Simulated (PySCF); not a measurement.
**[Ac(H2O)]3+ at several levels of theory**

Computed with PySCF 2.14.0 (density fitting, no spin-orbit coupling) at the geometry relaxed with TPSS:

```xyz
4
[Ac(H2O)]3+ (singlet)
Ac    0.0000    0.0000   -0.0636
O     0.0000    0.0000    2.3417
H     0.7819    0.0000    2.9726
H    -0.7819    0.0000    2.9726
```

```json
{"level": "TPSS", "basis": "Ac Stuttgart RSC 1997 with ECP60, O def2-SVP, H def2-SVP", "state": "singlet", "HOMO (eV)": "-24.92", "gap (eV)": "5.98", "charge on Ac1 (e)": "2.57", "population of f-type functions on Ac1 (core shells left out)": "0.10", "dipole about the centre of mass (D)": "3.74", "largest force component (eV/Å)": "0.01"}
{"level": "BP86", "basis": "the same", "state": "singlet", "HOMO (eV)": "-24.96", "gap (eV)": "5.86", "charge on Ac1 (e)": "2.56", "population of f-type functions on Ac1 (core shells left out)": "0.10", "dipole about the centre of mass (D)": "3.79", "largest force component (eV/Å)": "0.15"}
{"level": "TPSSh", "basis": "the same", "state": "singlet", "HOMO (eV)": "-25.59", "gap (eV)": "7.02", "charge on Ac1 (e)": "2.59", "population of f-type functions on Ac1 (core shells left out)": "0.10", "dipole about the centre of mass (D)": "3.63", "largest force component (eV/Å)": "0.22"}
{"level": "revPBE", "basis": "the same", "state": "singlet", "HOMO (eV)": "-24.79", "gap (eV)": "5.74", "charge on Ac1 (e)": "2.56", "population of f-type functions on Ac1 (core shells left out)": "0.10", "dipole about the centre of mass (D)": "3.75", "largest force component (eV/Å)": "0.16"}
{"level": "TPSS", "basis": "Ac Stuttgart RSC 1997 with ECP60, O def2-TZVP, H def2-TZVP", "state": "singlet", "HOMO (eV)": "-24.88", "gap (eV)": "5.95", "charge on Ac1 (e)": "2.64", "population of f-type functions on Ac1 (core shells left out)": "0.09", "dipole about the centre of mass (D)": "3.75", "largest force component (eV/Å)": "0.42"}
{"level": "TPSS", "basis": "Ac cc-pVDZ-X2C, O x2c-SVPall, H x2c-SVPall", "state": "singlet", "HOMO (eV)": "-24.85", "gap (eV)": "6.01", "charge on Ac1 (e)": "2.59", "population of f-type functions on Ac1 (core shells left out)": "0.09", "dipole about the centre of mass (D)": "3.73", "largest force component (eV/Å)": "0.05"}
```

Charges are Mulliken's, which hang on the basis. The relaxation used the grid (50, 194), these runs (75, 302) or, all-electron (x2c bases, spin-free X2C Hamiltonian), (99, 590).

(1) What does B3LYP with Ac Stuttgart RSC 1997 with ECP60, O def2-SVP, H def2-SVP give here?

No frequency check is given that shows the relaxed geometry to be a minimum.

Results:

(1) state singlet, HOMO (eV) -26.24, gap (eV) 7.68, charge on Ac1 (e) 2.60, population of f-type functions on Ac1 (core shells left out) 0.09, dipole about the centre of mass (D) 3.58, largest force component (eV/Å) 0.42. Time: 4.1 s on 2 threads of Intel(R) Xeon(R) 6975P-C (Granite Rapids), on a shared host, from an already converged density.
